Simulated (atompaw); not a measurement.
# Scattering properties, PAW (atompaw) potential for Tc

- Element: Tc (Z = 43)
- Generator: atompaw 4.2.0.5
- Type: PAW
- Functional: PBE
- Relativity: scalar-relativistic
- Frozen core: [Kr]
- Valence charge: 7
- Reference configuration: 4d5 5s2 5p0
- Partial waves: 5s (bound): rc 1.40 bohr; 5s channel at 2.9 Ry: rc 1.40 bohr; 5p (bound, empty): rc 3.00 bohr; 5p channel at 3.95 Ry: rc 3.00 bohr; 4d (bound): rc 1.95 bohr; 4d channel at 0.25 Ry: rc 1.95 bohr
- Local potential: bessel scheme, radius 2.05 bohr
- Core correction: smooth core density matched at 2.95 bohr
- Augmentation charge: sinc compensation charge, radius 2.90 bohr; PAW radius 3.00 bohr; waves and projectors: custom rrkj gramschmidtortho

The phase is arctan(r·u′/u) with u = r·R(r), unwrapped; energies in Ry, scanned from -2 to 5 Ry. A pole is an energy at which the radial function vanishes at the test radius. The pseudo phase is shifted by a multiple of π to meet the all-electron one at the reference energy, and phase errors are pseudo minus all-electron; the curves can meet again beyond the range given. Levels narrower than the energy grid can be missing from the lists of poles.

| channel | radius (bohr) | reference energy (Ry) | poles, all-electron | poles, pseudo | unbroken range about the reference energy with phases within 0.05 rad | phase error 1 Ry above the reference energy (rad) |
| --- | --- | --- | --- | --- | --- | --- |
| s | 3.02 | -0.37 | 1.10 | 1.10 | the whole range | +0.000 |
| p | 3.02 | -0.10 | 2.08 | 2.06 | below 4.8 | -0.005 |
| d | 3.02 | -0.49 | -0.29, 3.94 | -0.29, 3.96 | the whole range | +0.000 |

Note: ghost state, extra bound levels that the all-electron valence spectrum of the same l lacks: s at -71.7 eV. A true bound ghost makes a file unfit for plane-wave use.

Phases in the s channel:

```csv
E (Ry),all-electron,pseudo
-2.00,1.267,1.267
-1.52,1.183,1.183
-1.04,0.991,0.991
-0.56,0.267,0.267
-0.08,-1.037,-1.037
0.40,-1.400,-1.400
0.88,-1.532,-1.532
1.36,-1.608,-1.608
1.84,-1.669,-1.669
2.32,-1.733,-1.733
2.80,-1.820,-1.820
3.28,-1.982,-1.982
3.76,-2.457,-2.456
4.24,-3.740,-3.738
4.72,-4.311,-4.309
```

Time and hardware: the atompaw run behind this took 3.3 s of wall time on one thread (processor not recorded).
